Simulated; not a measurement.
All-electron atom: Og in [Rn] 5f14 6d10 7s2 7p6 (a chosen configuration; the ground configuration is not known).

Calculated with a radial shooting solver on a logarithmic mesh with Libxc functionals: Dirac Kohn-Sham, PBE, spin-unpolarised, spherical densities, point nucleus.

Energy parts (eV):
total: -1502028.20
kinetic: 2416726.55
electron-nucleus: -4417628.77
Hartree: 520460.66
exchange-correlation: -21586.62

Orbitals (lengths in bohr, moments of r in powers of bohr):
\begin{tabular}{lrrrrr}
orbital & occ. & eigenvalue (eV) & <1/r> & <r> & small-component weight \\ \hline
1s1/2 & 2 & -224864.3 & 229.7 & 0.008649 & 2.43e-01 \\
2s1/2 & 2 & -47047.27 & 62.84 & 0.03558 & 6.08e-02 \\
2p1/2 & 2 & -45554.23 & 62.09 & 0.02723 & 6.09e-02 \\
2p3/2 & 4 & -30593.27 & 30.62 & 0.04196 & 4.34e-02 \\
3s1/2 & 2 & -12756.88 & 21.23 & 0.09574 & 2.13e-02 \\
3p1/2 & 2 & -12118.40 & 20.94 & 0.08837 & 2.12e-02 \\
3p3/2 & 4 & -8459.321 & 12.57 & 0.1147 & 1.60e-02 \\
3d3/2 & 4 & -7627.125 & 12.47 & 0.09744 & 1.59e-02 \\
3d5/2 & 6 & -7058.229 & 11.44 & 0.1042 & 1.50e-02 \\
4s1/2 & 2 & -3754.488 & 8.821 & 0.2060 & 8.41e-03 \\
4p1/2 & 2 & -3455.805 & 8.632 & 0.2019 & 8.28e-03 \\
4p3/2 & 4 & -2394.119 & 5.819 & 0.2493 & 6.28e-03 \\
4d3/2 & 4 & -1984.112 & 5.651 & 0.2401 & 6.03e-03 \\
4d5/2 & 6 & -1826.528 & 5.279 & 0.2519 & 5.66e-03 \\
4f5/2 & 6 & -1290.963 & 5.074 & 0.2307 & 5.30e-03 \\
4f7/2 & 8 & -1243.810 & 4.936 & 0.2362 & 5.14e-03 \\
5s1/2 & 2 & -1038.608 & 4.040 & 0.4044 & 3.29e-03 \\
5p1/2 & 2 & -905.3658 & 3.896 & 0.4103 & 3.15e-03 \\
5p3/2 & 4 & -589.4248 & 2.816 & 0.5001 & 2.33e-03 \\
5d3/2 & 4 & -411.7957 & 2.621 & 0.5224 & 2.08e-03 \\
5d5/2 & 6 & -369.7637 & 2.467 & 0.5470 & 1.93e-03 \\
5f5/2 & 6 & -156.5572 & 2.137 & 0.6066 & 1.51e-03 \\
5f7/2 & 8 & -146.7896 & 2.081 & 0.6207 & 1.45e-03 \\
6s1/2 & 2 & -222.6657 & 1.838 & 0.7990 & 1.08e-03 \\
6p1/2 & 2 & -171.8039 & 1.714 & 0.8432 & 9.70e-04 \\
6p3/2 & 4 & -96.2691 & 1.261 & 1.056 & 6.39e-04 \\
6d3/2 & 4 & -38.9549 & 1.036 & 1.264 & 4.45e-04 \\
6d5/2 & 6 & -32.0337 & 0.9657 & 1.345 & 3.94e-04 \\
7s1/2 & 2 & -27.7862 & 0.7447 & 1.788 & 2.32e-04 \\
7p1/2 & 2 & -14.7337 & 0.6298 & 2.084 & 1.67e-04 \\
7p3/2 & 4 & -5.4638 & 0.4234 & 2.984 & 7.61e-05 \\
\end{tabular}

The highest occupied level is 7p3/2 at -5.464 eV. The density falls to 0.001 e/bohr^3 at r = 4.87 bohr. Summed over all electrons, <r^2> = 98.87 bohr^2, which gives a Langevin (diamagnetic) susceptibility term of -78.3 x 10^-6 cm^3/mol.

Run time: the run behind this took 0.31 s of wall time on one thread (processor not recorded).
